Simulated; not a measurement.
`[OH][Sn]([F])([Cl])[Br]` + H₂O → `[OH][Sn]([OH])([F])[Br]` + HCl at 298.15 K and 1 bar (formal hydrolysis of the Sn–Cl bond).

Gas-phase electronic energies from the program, PBE0-D4/def2-TZVP geometries. CCSD(T)/CBS is the MP2 limit (def2-TZVPP, def2-QZVPP) plus CCSD(T) − MP2 in def2-TZVPP, frozen cores. This one scheme is used for every species. def2 core potentials past Kr. For Br, Sn outer-core shells are correlated without core-valence functions, which leaves a few kJ/mol of doubt a bond. Scalar relativity is left out up to krypton. Each species was taken in one conformer, which may not be the lowest.

| species | CCSD(T)/CBS energy (Eh) | H − E (kJ/mol) | S (J/(mol·K)) |
| --- | --- | --- | --- |
| `[OH][Sn]([F])([Cl])[Br]` | -3422.83962 | 68.4 | 401.8 |
| H₂O | -76.37941 | 66.4 | 188.7 |
| `[OH][Sn]([OH])([F])[Br]` | -3038.81491 | 100.8 | 392.7 |
| HCl | -460.38127 | 26.6 | 186.8 |

H − E and S are ideal-gas, rigid-rotor, harmonic terms from PBE0-D4/def2-TZVP, for one conformer and one mirror image of each species. 1 Eh = 2625.50 kJ/mol, R = 8.31446 J/(mol·K).

Question: By hand: ΔE, ΔH, ΔS and ΔG.

Answer: ΔE = (-3038.81491) + (-460.38127) − (-3422.83962) − (-76.37941) = 0.02285 Eh = 60.0 kJ/mol. Δ(H − E) = 100.8 + 26.6 − 68.4 − 66.4 = -7.4, so ΔH = 52.6 kJ/mol. ΔS = 392.7 + 186.8 − 401.8 − 188.7 = -11.0 J/(mol·K). ΔG = 52.6 − 298.15 × (-11.0)/1000 = 55.9 kJ/mol.

Question: By hand: the equilibrium constant, and the temperature at which ΔG would vanish if ΔH and ΔS stayed fixed.

Answer: log₁₀ K = −ΔG/(RT ln 10) = -9.8. ΔH and −TΔS have one sign here, so there is no such temperature.

The number of gas molecules stays the same, so ΔS is small and ΔH decides. A doubt of 5 kJ/mol in ΔE shifts log₁₀ K by 0.9 here. Other conformers and mirror images would add mixing entropy, several J/(mol·K) or more a flexible species. Modes under 60 cm⁻¹, often nearly free rotors, make the harmonic entropy too high. These are equilibria of isolated gas molecules and say nothing of rates. Largest T1 diagnostic: 0.013 (customary marks: 0.02 for closed shells, 0.045 for open ones).

ΔS is within the doubt of such terms, so its sign, and with it that verdict, could turn.

Wall times of runs on species here (2 to 7 atoms): CCSD(T)/def2-QZVPP single point (2 runs), 0.95 to 1.4 s each on 2 threads; PBE0-D4/def2-TZVPP single point (4 runs), 0.2 to 3.4 s each on 2 to 4 threads; MP2/def2-QZVPP single point (2 runs), 16 to 18 s each on 4 threads; PBE0-D4/def2-TZVP relaxation (4 runs), 0.65 s to 3.7 min each on 2 to 4 threads; PBE0-D4/def2-TZVP vibrational analysis (4 runs), 0.8 s to 2 min each on 2 to 4 threads; CCSD(T)/def2-TZVPP single point (4 runs), 0.25 s to 4.5 min each on 2 to 4 threads. The processor was Arm Neoverse V2 (where recorded). Some hosts were shared with other jobs. The program was a development build.
